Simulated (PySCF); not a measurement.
The aim was a calculation of C₄H₁₀BBrO (SMILES CCOB(Br)CC), singlet, geometry from GFN2-xTB with CASSCF(2,3)/STO-3G (PySCF).

PySCF was given this input:
```python
from pyscf import gto, scf, mcscf
import numpy

mol = gto.Mole()
mol.atom = '''
    B    -0.616679   -0.212844   -0.226126
    Br    1.025099    0.784255   -0.265674
    C    -1.533718   -0.240880   -1.525978
    C    -1.813336    1.144994   -2.121963
    H    -2.481969   -0.735510   -1.305274
    H    -1.041575   -0.845531   -2.295759
    H    -0.884372    1.648367   -2.383556
    H    -2.350036    1.767690   -1.408512
    H    -2.418239    1.057637   -3.021576
    O    -0.982210   -0.870011    0.853617
    C    -0.284103   -1.001932    2.080316
    C     0.677460   -2.181363    2.033241
    H     0.266287   -0.079096    2.301299
    H    -1.047225   -1.156781    2.848881
    H     1.452198   -2.008364    1.289155
    H     1.148144   -2.305388    3.004190
    H     0.141587   -3.092552    1.777753
'''
mol.basis = 'sto-3g'
mol.charge = 0
mol.spin = 0
mol.verbose = 4
mol.build()

mf = scf.RHF(mol)
mf.kernel()
mc = mcscf.CASSCF(mf, 59, 2)
mc.fix_spin_(ss=0.0)
mc.kernel()
occ = numpy.linalg.eigvalsh(mc.fcisolver.make_rdm1(mc.ci, mc.ncas, mc.nelecas))[::-1]
ss = mc.fcisolver.spin_square(mc.ci, mc.ncas, mc.nelecas)[0]
print('natural occupations', occ.round(4), ' <S^2>', round(ss, 4))
```

The log (banner, timings and long lists left out):

```

******** <class 'pyscf.scf.hf.RHF'> ********
method = RHF
initial guess = minao
damping factor = 0
level_shift factor = 0
DIIS = <class 'pyscf.scf.diis.CDIIS'>
diis_start_cycle = 1
diis_space = 8
diis_damp = 0
SCF conv_tol = 1e-09
SCF conv_tol_grad = None
SCF max_cycles = 50
direct_scf = True
direct_scf_tol = 1e-13
Set gradient conv threshold to 3.16228e-05
Initial guess from minao.
init E= -2795.86273716885
  HOMO = -0.409006682246811  LUMO = 0.0574926874711084  gap/eV = 12.69409
cycle= 1 E= -2798.34874648542  delta_E= -2.49  |g|= 0.503  |ddm|= 4.78
  HOMO = -0.249575322711726  LUMO = 0.268737089076441  gap/eV = 14.10400
cycle= 2 E= -2798.45416151603  delta_E= -0.105  |g|= 0.17  |ddm|= 0.985
  HOMO = -0.280755097116722  LUMO = 0.305185779668844  gap/eV = 15.94426
cycle= 3 E= -2798.46370879231  delta_E= -0.00955  |g|= 0.0463  |ddm|= 0.262
  HOMO = -0.302629499363343  LUMO = 0.304867432932419  gap/eV = 16.53083
cycle= 4 E= -2798.46480736125  delta_E= -0.0011  |g|= 0.00811  |ddm|= 0.101
  HOMO = -0.30242340462521  LUMO = 0.300529955633038  gap/eV = 16.40720
cycle= 5 E= -2798.46484965981  delta_E= -4.23e-05  |g|= 0.00216  |ddm|= 0.021
  HOMO = -0.302632584029051  LUMO = 0.300913355517894  gap/eV = 16.42332
cycle= 6 E= -2798.46485339813  delta_E= -3.74e-06  |g|= 0.000383  |ddm|= 0.00675
  HOMO = -0.302742128668765  LUMO = 0.300921914832657  gap/eV = 16.42654
cycle= 7 E= -2798.4648535168  delta_E= -1.19e-07  |g|= 7.79e-05  |ddm|= 0.00123
  HOMO = -0.302739955425641  LUMO = 0.300902346966405  gap/eV = 16.42594
cycle= 8 E= -2798.46485352114  delta_E= -4.35e-09  |g|= 1.97e-05  |ddm|= 0.000213
  HOMO = -0.302736597657109  LUMO = 0.300908969876894  gap/eV = 16.42603
cycle= 9 E= -2798.46485352143  delta_E= -2.87e-10  |g|= 4.11e-06  |ddm|= 5.59e-05
  HOMO = -0.302735769163635  LUMO = 0.30090908017919  gap/eV = 16.42601
Extra cycle  E= -2798.46485352144  delta_E= -5.46e-12  |g|= 1.66e-06  |ddm|= 7.58e-06
converged SCF energy = -2798.46485352144
Traceback (most recent call last):
  File "input.py", line 34, in <module>
  File "site-packages/pyscf/mcscf/mc1step.py", line 870, in kernel
  File "site-packages/pyscf/mcscf/casci.py", line 878, in check_sanity
AssertionError
```

Find the mistake and give the fix.

The active space reaches past the basis. The run stops with an error: `AssertionError`. Mend: 3 orbitals.
```diff
 mf.kernel()
-mc = mcscf.CASSCF(mf, 59, 2)
+mc = mcscf.CASSCF(mf, 3, 2)
 mc.fix_spin_(ss=0.0)
```
The mended run converges to -2798.47482 Eh.
